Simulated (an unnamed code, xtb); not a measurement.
PBE-D3(BJ) against PBE0-D3(BJ) for Ge(O)H2, multiplicity 1. Each level is taken at its own relaxed geometries (xtb for GFN1-xTB, GFN2-xTB; the unnamed code for the rest; where no basis is named, def2-TZVP; correlated levels with the program's default frozen cores; DFT functionals carry a dispersion term only where D3 is named; B3LYP without a tag has the VWN-RPA local term).

The structure compared is the lowest at PBE0-D3(BJ) among those that both levels reach and that pass the checks made (modes over 15 cm⁻¹, clear bonding, no singlet with degenerate open orbitals and, where defined, T1 under 0.022 for singlets or 0.03 for open shells and <S²> within 0.1 of the pure value). Its geometry at PBE0-D3(BJ):

```xyz
4

Ge    -0.0078     0.0000     0.0144
O     -0.7835     0.0000     1.4505
H     -0.7366     0.0000    -1.3441
H      1.5279     0.0000    -0.1208
```
Charge 0, spin multiplicity 1.

```json
[
 {"quantity": "mean Ge–H bond (Å)", "GFN1-xTB": "1.480", "GFN2-xTB": "1.525", "B3LYP/6-31G*": "1.553", "HF/6-31G*": "1.536", "PBE-D3(BJ)": "1.556", "PBE0-D3(BJ)": "1.542", "MP2": "1.530", "PBE-D3(BJ) − PBE0-D3(BJ)": "+0.015"},
 {"quantity": "mean O–Ge bond (Å)", "GFN1-xTB": "1.619", "GFN2-xTB": "1.574", "B3LYP/6-31G*": "1.645", "HF/6-31G*": "1.610", "PBE-D3(BJ)": "1.654", "PBE0-D3(BJ)": "1.632", "MP2": "1.646", "PBE-D3(BJ) − PBE0-D3(BJ)": "+0.022"},
 {"quantity": "highest mode (cm⁻¹)", "GFN1-xTB": "2242", "GFN2-xTB": "1817", "B3LYP/6-31G*": "2076", "HF/6-31G*": "2256", "PBE-D3(BJ)": "2037", "PBE0-D3(BJ)": "2129", "MP2": "2204", "PBE-D3(BJ) − PBE0-D3(BJ)": "-92"},
 {"quantity": "harmonic zero-point energy (kcal/mol)", "GFN1-xTB": "10.43", "GFN2-xTB": "9.23", "B3LYP/6-31G*": "10.25", "HF/6-31G*": "11.29", "PBE-D3(BJ)": "9.95", "PBE0-D3(BJ)": "10.46", "MP2": "10.68", "PBE-D3(BJ) − PBE0-D3(BJ)": "-0.51"}
]
```

The ab initio and DFT runs are restricted. Only some starts were tried; other isomers or loose complexes may lie lower. Modes are matched by rank, not by symmetry. CCSD(T) was run as well, but none of its ends passes the checks.

PBE0-D3(BJ) is itself an approximate functional, so these are differences between two approximations. Differences are taken before rounding.
Bonds are judged by distance (1.2 times the sum of covalent radii, 1.32 for bridging hydrogen, 1.5 where pieces are held stiffly; atoms across a flat four-ring of two O, N, S or halogen bridges, and doubly bridged s-block atoms, are not joined).
